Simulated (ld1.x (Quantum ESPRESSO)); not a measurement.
# curium, ultrasoft: configuration errors across variants

Cm (Z = 96), ultrasoft, made with ld1.x (Quantum ESPRESSO) 7.5 (PBE, scalar-relativistic). Core [Xe] 4f14, reference 5d10 5f7 6s2 6p6 6d1 7s2 7p0. Waves: 6s (bound): rcut 2.15, rcutus 2.30 bohr; 7s (bound): rcut 2.15, rcutus 2.30 bohr; 6p (bound): rcut 2.20, rcutus 2.65 bohr; 7p (bound, empty): rcut 2.20, rcutus 2.65 bohr; 5d (bound): rcut 1.05, rcutus 1.20 bohr; 6d (bound): rcut 1.05, rcutus 1.20 bohr; 5f (bound): rcut 1.45, rcutus 1.70 bohr; 5f channel at -0.1 Ry: rcut 1.45, rcutus 1.70 bohr. Local part: all-electron potential smoothed inside 1.00 bohr (lloc = -1). Core correction: none. Augmentation charge: built from norm-conserving waves at rcut, not smoothed further.

All-electron excitation energies from the reference (eV): (1) 5d10 5f7 6s2 6p6 6d1 7s1 7p0 7.141; (2) 5d10 5f7 6s2 6p6 6d1 7s0 7p0 19.973; (3) 5d10 5f7 6s2 6p6 6d0 7s0 7p0 38.710.

The overlap operator is not positive definite (basis up to 400 Ry) in “base”, “local potential all-electron potential smoothed inside 1.28 bohr (lloc = -1)”, “local potential all-electron potential smoothed inside 1.62 bohr (lloc = -1)”. Such files are unfit for use, however small their errors in these radial tests.

5 further variants failed, have other tests or too few solved ones, and are left out.

The file “base” misses its own reference levels by 2.7 eV. The file “local potential all-electron potential smoothed inside 1.28 bohr (lloc = -1)” misses its own reference levels by 3.4 eV. The file “local potential all-electron potential smoothed inside 1.62 bohr (lloc = -1)” misses its own reference levels by 2.8 eV.

Errors AE − PS in meV (a dash: test not solved or not reliable):

| change | (1) | (2) | (3) | bound ghosts |
| --- | --- | --- | --- | --- |
| base | +508 | +1633 | +3958 | not determined (overlap not positive) |
| local potential all-electron potential smoothed inside 1.28 bohr (lloc = -1) | +635 | +2001 | +4324 | not determined (overlap not positive) |
| local potential all-electron potential smoothed inside 1.62 bohr (lloc = -1) | +632 | +2000 | +4333 | not determined (overlap not positive) |

(1) Give the same row for: local potential all-electron potential smoothed inside 1.10 bohr (lloc = -1).

Answers

(1) +581, +1843, +4188; bound ghosts: not determined (overlap not positive). Its overlap operator is not positive definite in a basis up to 400 Ry (lowest eigenvalue s -0.28, p -0.80, d -0.30), so the file is unfit for use: the generalised eigenproblem breaks down once the basis is large enough, and its test numbers describe a broken file.

Timing: 4 timed runs behind this took 2.5 to 3.8 s of wall time each, on one thread (processor not recorded).
